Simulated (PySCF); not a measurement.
PySCF input for Si(F)2(Me)2 (C2H6F2Si), SMILES C[Si](C)(F)F, PBE0/def2-TZVP. The structure is a stationary point at B3LYP-D3(BJ)/def2-SVP.

```python
import numpy as np
from pyscf import gto, scf, dft, lo
from pyscf.data import radii
from pyscf.prop.polarizability import rks as pol

mol = gto.M(
    atom='''
    C     1.56885562   -0.00000000    0.96237621
    Si    0.00000000   -0.00000000   -0.02733191
    C    -1.56885562    0.00000001    0.96237622
    F     0.00000000    1.29538579   -1.01070359
    F    -0.00000001   -1.29538580   -1.01070358
    H     1.62552664   -0.89188104    1.60682492
    H     2.44861783   -0.00000001    0.29974848
    H     1.62552665    0.89188105    1.60682490
    H    -2.44861783    0.00000002    0.29974850
    H    -1.62552664   -0.89188102    1.60682493
    H    -1.62552663    0.89188106    1.60682492
    ''',
    basis='def2-TZVP',
    charge=0,
    spin=0,
    symmetry=True,
    max_memory=1600,
    verbose=4,
)
mf = dft.RKS(mol, xc='pbe0').density_fit(auxbasis='def2-universal-jkfit')
mf.grids.level = 3
mf.conv_tol = 1e-10
mf.max_cycle = 100
mf.kernel()
mf.analyze()

dm = mf.make_rdm1()
dma, dmb = (dm[0], dm[1]) if dm.ndim == 3 else (dm / 2, dm / 2)
S, Zs, sl = mol.intor('int1e_ovlp'), mol.atom_charges(), mol.aoslice_by_atom()[:, 2:]
def atom_sum(d, blocks=sl):
    return np.array([d[p0:p1].sum() for p0, p1 in blocks])
pop = {'Mulliken': (atom_sum(np.diag(dma @ S)), atom_sum(np.diag(dmb @ S)))}
for name, c in (('lowdin', lo.orth_ao(mol, 'lowdin', pre_orth_ao=None)), ('meta_lowdin', lo.orth_ao(mol, 'meta_lowdin'))):
    c = S @ c
    pop[name] = (atom_sum(np.diag(c.T @ dma @ c)), atom_sum(np.diag(c.T @ dmb @ c)))
orbo = mf.mo_coeff[:, mf.mo_occ > 0]
c = S @ lo.vec_lowdin(lo.iao.iao(mol, orbo), S)
ref = lo.iao.reference_mol(mol).aoslice_by_atom()[:, 2:]
pop['IAO'] = (atom_sum(np.diag(c.T @ dma @ c), ref), atom_sum(np.diag(c.T @ dmb @ c), ref))
for name, (a, b) in pop.items():
    print(name, 'charges', (Zs - a - b).round(4), 'spin', (a - b).round(4))
PS, RS = (dma + dmb) @ S, (dma - dmb) @ S
mayer = np.array([[(PS[a:b, c:d] * PS[c:d, a:b].T + RS[a:b, c:d] * RS[c:d, a:b].T).sum() for c, d in sl] for a, b in sl])
c = S @ lo.orth_ao(mol, 'lowdin', pre_orth_ao=None)
wa, wb = c.T @ dma @ c, c.T @ dmb @ c
wiberg = np.array([[2 * (wa[a:b, e:f]**2 + wb[a:b, e:f]**2).sum() for e, f in sl] for a, b in sl])
for i in range(mol.natm):
    for j in range(i):
        if max(mayer[i, j], wiberg[i, j]) > 0.1:
            print(f'bond order {mol.atom_symbol(j)}{j + 1}-{mol.atom_symbol(i)}{i + 1}: Mayer {mayer[i, j]:.3f}, Wiberg (Lowdin) {wiberg[i, j]:.3f}')
# multipoles about the centre of nuclear charge
Zn = np.array([gto.charge(mol.atom_pure_symbol(i)) for i in range(mol.natm)])
O = Zn @ mol.atom_coords() / Zn.sum()
R = mol.atom_coords() - O
with mol.with_common_orig(O):
    r, rr = mol.intor('int1e_r'), mol.intor('int1e_rr').reshape(3, 3, mol.nao, mol.nao)
dip = (Zs @ R - np.einsum('xij,ij->x', r, dma + dmb)) * 2.541746473
q2 = np.einsum('a,ax,ay->xy', Zs, R, R) - np.einsum('xyij,ij->xy', rr, dma + dmb)
quad = (1.5 * q2 - 0.5 * np.trace(q2) * np.eye(3)) * 1.3450342
print('dipole / D', dip.round(4), 'traceless quadrupole (Buckingham) / D A', quad.round(4))
# charges fitted to the electrostatic potential on shells of 1.4 to 2.0 van der Waals radii
rv = radii.VDW[Zn]
leb = dft.LebedevGrid.MakeAngularGrid(50)[:, :3]
pts = np.vstack([p for s in (1.4, 1.6, 1.8, 2.0) for i in range(mol.natm) for p in [mol.atom_coord(i) + s * rv[i] * leb]
                 for p in [p[(np.linalg.norm(p[:, None] - mol.atom_coords(), axis=2) >= s * rv - 1e-6).all(1)]]])
A = 1 / np.linalg.norm(pts[:, None] - mol.atom_coords(), axis=2)
V = A @ Zs - np.hstack([np.einsum('gij,ij->g', mol.intor('int1e_grids', grids=p), dma + dmb) for p in np.array_split(pts, 40)])
n = mol.natm
esp = np.linalg.solve(np.block([[A.T @ A, np.ones((n, 1))], [np.ones((1, n)), np.zeros((1, 1))]]), np.r_[A.T @ V, mol.charge])[:n]
print('ESP charges', esp.round(4))
p = pol.Polarizability(mf)
p.max_cycle_cphf = 60
try:
    alpha = p.polarizability()
except RuntimeError as err:
    print('polarisability failed:', err)
```

Log of the run:

```
PySCF version 2.14.0

[INPUT] verbose = 4
[INPUT] num. atoms = 11
[INPUT] num. electrons = 50
[INPUT] charge = 0
[INPUT] spin (= nelec alpha-beta = 2S) = 0
[INPUT] symmetry True subgroup None
[INPUT] Mole.unit = angstrom
[INPUT] Symbol           X                Y                Z      unit          X                Y                Z       unit  Magmom
[INPUT]  1 C      1.568855620000   0.000000000000   0.962376210000 AA    2.964707450785   0.000000000000   1.818627465697 Bohr   0.0
[INPUT]  2 Si     0.000000000000   0.000000000000  -0.027331910000 AA    0.000000000000   0.000000000000  -0.051649824361 Bohr   0.0
[INPUT]  3 C     -1.568855620000   0.000000010000   0.962376220000 AA   -2.964707450785   0.000000018897   1.818627484594 Bohr   0.0
[INPUT]  4 F      0.000000000000   1.295385790000  -1.010703590000 AA    0.000000000000   2.447924368753  -1.909952978215 Bohr   0.0
[INPUT]  5 F     -0.000000010000  -1.295385800000  -1.010703580000 AA   -0.000000018897  -2.447924387651  -1.909952959317 Bohr   0.0
[INPUT]  6 H      1.625526640000  -0.891881040000   1.606824920000 AA    3.071800157784  -1.685410901292   3.036459028926 Bohr   0.0
[INPUT]  7 H      2.448617830000  -0.000000010000   0.299748480000 AA    4.627217082427  -0.000000018897   0.566442533455 Bohr   0.0
[INPUT]  8 H      1.625526650000   0.891881050000   1.606824900000 AA    3.071800176682   1.685410920190   3.036458991132 Bohr   0.0
[INPUT]  9 H     -2.448617830000   0.000000020000   0.299748500000 AA   -4.627217082427   0.000000037795   0.566442571249 Bohr   0.0
[INPUT] 10 H     -1.625526640000  -0.891881020000   1.606824930000 AA   -3.071800157784  -1.685410863498   3.036459047823 Bohr   0.0
[INPUT] 11 H     -1.625526630000   0.891881060000   1.606824920000 AA   -3.071800138887   1.685410939087   3.036459028926 Bohr   0.0

nuclear repulsion = 253.838971877244
point group symmetry = C2v
symmetry origin: [-2.64561654e-09  1.13383570e-09 -1.51178097e-09]
[...]
MO #153 (B1 #41), energy= 3.59333162545314 occ= 0
MO #154 (A2 #24), energy= 3.61383680611271 occ= 0
MO #155 (B1 #42), energy= 3.63087759053225 occ= 0
MO #156 (A1 #55), energy= 3.7096949589486 occ= 0
MO #157 (B2 #36), energy= 3.8309471365167 occ= 0
MO #158 (A1 #56), energy= 4.08221035621079 occ= 0
MO #159 (B2 #37), energy= 4.13147899986685 occ= 0
MO #160 (A2 #25), energy= 4.22608863761162 occ= 0
MO #161 (B1 #43), energy= 4.23128324992575 occ= 0
MO #162 (B2 #38), energy= 4.23805777490411 occ= 0
MO #163 (A1 #57), energy= 4.24931633451699 occ= 0
MO #164 (A1 #58), energy= 4.36830807754891 occ= 0
MO #165 (B1 #44), energy= 4.37498210778067 occ= 0
MO #166 (B2 #39), energy= 6.28746450792244 occ= 0
MO #167 (A1 #59), energy= 6.33930398172692 occ= 0
MO #168 (B1 #45), energy= 6.49811067751018 occ= 0
MO #169 (A2 #26), energy= 6.88105433638491 occ= 0
MO #170 (B2 #40), energy= 6.88581784460374 occ= 0
MO #171 (A2 #27), energy= 6.89163912881622 occ= 0
MO #172 (A1 #60), energy= 6.89343578104233 occ= 0
MO #173 (B1 #46), energy= 6.89663936541574 occ= 0
MO #174 (B2 #41), energy= 6.909198376891 occ= 0
MO #175 (A1 #61), energy= 6.91011446419138 occ= 0
MO #176 (B2 #42), energy= 6.94998287748898 occ= 0
MO #177 (B1 #47), energy= 6.95773504500544 occ= 0
MO #178 (A2 #28), energy= 6.963122372745 occ= 0
MO #179 (A1 #62), energy= 6.96616864176468 occ= 0
MO #180 (B1 #48), energy= 7.02263315941267 occ= 0
MO #181 (A1 #63), energy= 7.17430187466636 occ= 0
MO #182 (B2 #43), energy= 7.32976188891412 occ= 0
MO #183 (A2 #29), energy= 8.35186991499314 occ= 0
MO #184 (B2 #44), energy= 8.35286182110786 occ= 0
MO #185 (A1 #64), energy= 8.37952905604553 occ= 0
MO #186 (B1 #49), energy= 8.41344209769975 occ= 0
MO #187 (B1 #50), energy= 8.61119994873737 occ= 0
MO #188 (B2 #45), energy= 8.61290219585583 occ= 0
MO #189 (A2 #30), energy= 8.66724810830261 occ= 0
MO #190 (A1 #65), energy= 8.67758525846401 occ= 0
MO #191 (A1 #66), energy= 8.72215702495241 occ= 0
MO #192 (B2 #46), energy= 8.86996961562199 occ= 0
MO #193 (A1 #67), energy= 11.9700276576174 occ= 0
MO #194 (A1 #68), energy= 22.2415240294194 occ= 0
MO #195 (B1 #51), energy= 22.2449075063455 occ= 0
MO #196 (A1 #69), energy= 57.0345486169455 occ= 0
MO #197 (B2 #47), energy= 57.0692393510569 occ= 0
 ** Mulliken pop on meta-lowdin orthogonal AOs  **
 ** Mulliken pop  **
pop of  0 C 1s            1.99990
pop of  0 C 2s            1.08938
pop of  0 C 3s            0.00182
pop of  0 C 4s            0.00333
pop of  0 C 5s            0.00023
pop of  0 C 2px           1.22340
pop of  0 C 2py           1.13765
pop of  0 C 2pz           1.17347
pop of  0 C 3px           0.00197
pop of  0 C 3py           0.00187
pop of  0 C 3pz           0.00144
pop of  0 C 4px           0.00080
pop of  0 C 4py           0.00039
pop of  0 C 4pz           0.00070
pop of  0 C 3dxy          0.00050
pop of  0 C 3dyz          0.00123
pop of  0 C 3dz^2         0.00042
pop of  0 C 3dxz          0.00163
pop of  0 C 3dx2-y2       0.00172
pop of  0 C 4dxy          0.00029
pop of  0 C 4dyz          0.00036
pop of  0 C 4dz^2         0.00021
pop of  0 C 4dxz          0.00029
pop of  0 C 4dx2-y2       0.00033
pop of  0 C 4f-3          0.00001
pop of  0 C 4f-2          0.00004
pop of  0 C 4f-1          0.00002
pop of  0 C 4f+0          0.00005
pop of  0 C 4f+1          0.00005
pop of  0 C 4f+2          0.00216
pop of  0 C 4f+3          0.00008
pop of  1 Si 1s           1.99999
pop of  1 Si 2s           1.99971
pop of  1 Si 3s           0.85776
pop of  1 Si 4s           0.00733
pop of  1 Si 5s           0.00044
pop of  1 Si 2px          1.99990
pop of  1 Si 2py          1.99988
pop of  1 Si 2pz          1.99989
pop of  1 Si 3px          0.69178
pop of  1 Si 3py          0.38449
pop of  1 Si 3pz          0.49183
pop of  1 Si 4px          0.01009
pop of  1 Si 4py          0.01252
pop of  1 Si 4pz          0.01181
pop of  1 Si 5px          0.00131
pop of  1 Si 5py          0.00228
pop of  1 Si 5pz          0.00183
pop of  1 Si 6px          0.00012
pop of  1 Si 6py          0.00014
pop of  1 Si 6pz          0.00012
pop of  1 Si 3dxy         0.00945
pop of  1 Si 3dyz         0.00795
pop of  1 Si 3dz^2        0.00940
pop of  1 Si 3dxz         0.01349
pop of  1 Si 3dx2-y2      0.01123
pop of  1 Si 4dxy         0.00227
pop of  1 Si 4dyz         0.00573
pop of  1 Si 4dz^2        0.00234
pop of  1 Si 4dxz         0.00347
pop of  1 Si 4dx2-y2      0.00463
pop of  1 Si 4f-3         0.00060
pop of  1 Si 4f-2         0.00149
pop of  1 Si 4f-1         0.00149
pop of  1 Si 4f+0         0.00014
pop of  1 Si 4f+1         0.00041
pop of  1 Si 4f+2         0.00138
pop of  1 Si 4f+3         0.00035
pop of  2 C 1s            1.99990
pop of  2 C 2s            1.08938
pop of  2 C 3s            0.00182
pop of  2 C 4s            0.00333
pop of  2 C 5s            0.00023
pop of  2 C 2px           1.22340
pop of  2 C 2py           1.13765
pop of  2 C 2pz           1.17347
pop of  2 C 3px           0.00197
pop of  2 C 3py           0.00187
pop of  2 C 3pz           0.00144
pop of  2 C 4px           0.00080
pop of  2 C 4py           0.00039
pop of  2 C 4pz           0.00070
pop of  2 C 3dxy          0.00050
pop of  2 C 3dyz          0.00123
pop of  2 C 3dz^2         0.00042
pop of  2 C 3dxz          0.00163
pop of  2 C 3dx2-y2       0.00172
pop of  2 C 4dxy          0.00029
pop of  2 C 4dyz          0.00036
pop of  2 C 4dz^2         0.00021
pop of  2 C 4dxz          0.00029
pop of  2 C 4dx2-y2       0.00033
pop of  2 C 4f-3          0.00001
pop of  2 C 4f-2          0.00004
pop of  2 C 4f-1          0.00002
pop of  2 C 4f+0          0.00005
pop of  2 C 4f+1          0.00005
pop of  2 C 4f+2          0.00216
pop of  2 C 4f+3          0.00008
pop of  3 F 1s            1.99997
pop of  3 F 2s            1.84675
pop of  3 F 3s            0.00177
pop of  3 F 4s            0.00052
pop of  3 F 5s            0.00005
pop of  3 F 2px           1.93295
pop of  3 F 2py           1.83587
pop of  3 F 2pz           1.87306
pop of  3 F 3px           0.00262
pop of  3 F 3py           0.00072
pop of  3 F 3pz           0.00143
pop of  3 F 4px           0.00031
pop of  3 F 4py           0.00106
pop of  3 F 4pz           0.00066
pop of  3 F 3dxy          0.00110
pop of  3 F 3dyz          0.00327
pop of  3 F 3dz^2         0.00135
pop of  3 F 3dxz          0.00068
pop of  3 F 3dx2-y2       0.00177
pop of  3 F 4dxy          0.00017
pop of  3 F 4dyz          0.00060
pop of  3 F 4dz^2         0.00022
pop of  3 F 4dxz          0.00011
pop of  3 F 4dx2-y2       0.00031
pop of  3 F 4f-3          0.00004
pop of  3 F 4f-2          0.00003
pop of  3 F 4f-1          0.00007
pop of  3 F 4f+0          0.00003
pop of  3 F 4f+1          0.00000
pop of  3 F 4f+2          0.00009
pop of  3 F 4f+3          0.00002
pop of  4 F 1s            1.99997
pop of  4 F 2s            1.84675
pop of  4 F 3s            0.00177
pop of  4 F 4s            0.00052
pop of  4 F 5s            0.00005
pop of  4 F 2px           1.93295
pop of  4 F 2py           1.83587
pop of  4 F 2pz           1.87306
pop of  4 F 3px           0.00262
pop of  4 F 3py           0.00072
pop of  4 F 3pz           0.00143
pop of  4 F 4px           0.00031
pop of  4 F 4py           0.00106
pop of  4 F 4pz           0.00066
pop of  4 F 3dxy          0.00110
pop of  4 F 3dyz          0.00327
pop of  4 F 3dz^2         0.00135
pop of  4 F 3dxz          0.00068
pop of  4 F 3dx2-y2       0.00177
pop of  4 F 4dxy          0.00017
pop of  4 F 4dyz          0.00060
pop of  4 F 4dz^2         0.00022
pop of  4 F 4dxz          0.00011
pop of  4 F 4dx2-y2       0.00031
pop of  4 F 4f-3          0.00004
pop of  4 F 4f-2          0.00003
pop of  4 F 4f-1          0.00007
pop of  4 F 4f+0          0.00003
pop of  4 F 4f+1          0.00000
pop of  4 F 4f+2          0.00009
pop of  4 F 4f+3          0.00002
pop of  5 H 1s            0.85213
pop of  5 H 2s            0.00366
pop of  5 H 3s            0.00213
pop of  5 H 2px           0.00010
pop of  5 H 2py           0.00043
pop of  5 H 2pz           0.00027
pop of  6 H 1s            0.84732
pop of  6 H 2s            0.00435
pop of  6 H 3s            0.00224
pop of  6 H 2px           0.00049
pop of  6 H 2py           0.00001
pop of  6 H 2pz           0.00023
pop of  7 H 1s            0.85213
pop of  7 H 2s            0.00366
pop of  7 H 3s            0.00213
pop of  7 H 2px           0.00010
pop of  7 H 2py           0.00043
pop of  7 H 2pz           0.00027
pop of  8 H 1s            0.84732
pop of  8 H 2s            0.00435
pop of  8 H 3s            0.00224
pop of  8 H 2px           0.00049
pop of  8 H 2py           0.00001
pop of  8 H 2pz           0.00023
pop of  9 H 1s            0.85213
pop of  9 H 2s            0.00366
pop of  9 H 3s            0.00213
pop of  9 H 2px           0.00010
pop of  9 H 2py           0.00043
pop of  9 H 2pz           0.00027
pop of  10 H 1s           0.85213
pop of  10 H 2s           0.00366
pop of  10 H 3s           0.00213
pop of  10 H 2px          0.00010
pop of  10 H 2py          0.00043
pop of  10 H 2pz          0.00027
 [note: PySCF takes these on meta-Lowdin orbitals]
 ** Mulliken atomic charges  **
charge of    0C =     -0.64575
charge of    1Si =      1.45090
charge of    2C =     -0.64575
charge of    3F =     -0.50763
charge of    4F =     -0.50763
charge of    5H =      0.14129
charge of    6H =      0.14536
charge of    7H =      0.14129
charge of    8H =      0.14536
charge of    9H =      0.14129
charge of   10H =      0.14129
Dipole moment(X, Y, Z, Debye):  0.00000,  0.00000,  2.54337
Mulliken charges [-0.5163  0.8082 -0.5163 -0.3317 -0.3317  0.1447  0.1546  0.1447  0.1546
  0.1447  0.1447] spin [0. 0. 0. 0. 0. 0. 0. 0. 0. 0. 0.]
lowdin charges [-0.4341  0.0343 -0.4341 -0.0019 -0.0019  0.1388  0.1413  0.1388  0.1413
  0.1388  0.1388] spin [0. 0. 0. 0. 0. 0. 0. 0. 0. 0. 0.]
meta_lowdin charges [-0.6458  1.4509 -0.6458 -0.5076 -0.5076  0.1413  0.1454  0.1413  0.1454
  0.1413  0.1413] spin [0. 0. 0. 0. 0. 0. 0. 0. 0. 0. 0.]
IAO charges [-0.7878  1.6297 -0.7878 -0.5403 -0.5403  0.1694  0.1744  0.1694  0.1744
  0.1694  0.1694] spin [0. 0. 0. 0. 0. 0. 0. 0. 0. 0. 0.]
bond order C1-Si2: Mayer 1.027, Wiberg (Lowdin) 1.197
bond order Si2-C3: Mayer 1.027, Wiberg (Lowdin) 1.197
bond order Si2-F4: Mayer 1.079, Wiberg (Lowdin) 1.653
bond order Si2-F5: Mayer 1.079, Wiberg (Lowdin) 1.653
bond order C1-H6: Mayer 0.939, Wiberg (Lowdin) 0.894
bond order C1-H7: Mayer 0.945, Wiberg (Lowdin) 0.894
bond order C1-H8: Mayer 0.939, Wiberg (Lowdin) 0.894
bond order C3-H9: Mayer 0.945, Wiberg (Lowdin) 0.894
bond order C3-H10: Mayer 0.939, Wiberg (Lowdin) 0.894
bond order C3-H11: Mayer 0.939, Wiberg (Lowdin) 0.894
dipole / D [0.     0.     2.5434] traceless quadrupole (Buckingham) / D A [[ 4.5382 -0.      0.    ]
 [-0.     -3.7354  0.    ]
 [ 0.      0.     -0.8028]]
ESP charges [-0.8733  1.1627 -0.8733 -0.3633 -0.3633  0.2154  0.2245  0.2154  0.2245
  0.2154  0.2154]
Isotropic polarizability 46.7369571991
Polarizability anisotropy 8.37569961865
```

The run converged.

Cost: roughly 100 core-seconds.
